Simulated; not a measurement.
`N[SiH2]CCl` + H₂S → `S[SiH2]CCl` + NH₃  (ligand exchange at the Si–N bond)

Isolated molecules relaxed with PBE0-D4/def2-TZVP; ΔE leaves out vibrations. CCSD(T)/CBS adds triple-zeta CCSD(T) − MP2 to the extrapolated MP2 energy (def2 sets, frozen cores). This one scheme is used for every species. DFT in def2-TZVPP. B3LYP here is the variant with VWN-RPA as its local correlation; programs differ in this. One conformer a species, not always the lowest.

| level | ΔE (kJ/mol) | difference from CCSD(T)/CBS |
| --- | --- | --- |
| r2SCAN-D4 | -12.4 | -2.1 |
| B97M-V | -11.5 | -1.2 |
| B3LYP-D4 | -7.8 | 2.5 |
| CAM-B3LYP-D4 | -2.2 | 8.1 |
| BHLYP | -2.7 | 7.6 |
| CCSD/def2-SVP | -4.4 | 5.9 |
| CCSD(T)/def2-SVP | -5.9 | 4.4 |
| SCS-MP2/def2-TZVPP | -7.1 | 3.2 |
| HF/def2-QZVPP | 1.7 | 12.0 |
| HF/CBS(def2) | 1.9 | 12.2 |
| CCSD(T)/CBS | -10.3 | 0 |

Problem. What do rigid-rotor, harmonic-oscillator terms from PBE0-D4/def2-TZVP frequencies (298.15 K, 1 bar) make of the CCSD(T)/CBS value? (Best estimate.)

Solution. The program gave: ΔZPE = +7.7 kJ/mol, ΔH = -2.3 kJ/mol, ΔS = -4 J/(mol·K), ΔG = -1.1 kJ/mol.

Largest T1 diagnostic among the species: 0.010.

In def2-TZVPP, CCSD(T) changes the Hartree–Fock value by −9.0 kJ/mol (the triples alone add −2.4 kJ/mol) and MP2 changes it by −11.7 kJ/mol. From BLYP to BHLYP (50 % exact exchange), in def2-TZVPP and without D4, ΔE moves by +5.9 kJ/mol. At CCSD(T), def2-SVP lies +4.4 kJ/mol from the extrapolated value and def2-TZVPP +2.2 kJ/mol.

CCSD(T)/CBS has its own doubt, a few kJ/mol and more with outer-core shells, so smaller differences from it don't rank the levels.

Wall times of runs on species here (3 to 10 atoms): PBE0-D4/def2-TZVPP single point (4 runs), 0.25 to 3.5 s each; B3LYP-D4/def2-TZVPP single point (4 runs), 0.25 to 5.5 s each; PBE0-D4/def2-TZVP relaxation (4 runs), 0.6 to 26 s each; PBE0-D4/def2-TZVP vibrational analysis (4 runs), 2.9 s to 2.1 min each. They ran on 2 threads of various AMD EPYC and Intel Xeon processors (where recorded). Some hosts were shared, so the times are rough. The program was a development build.
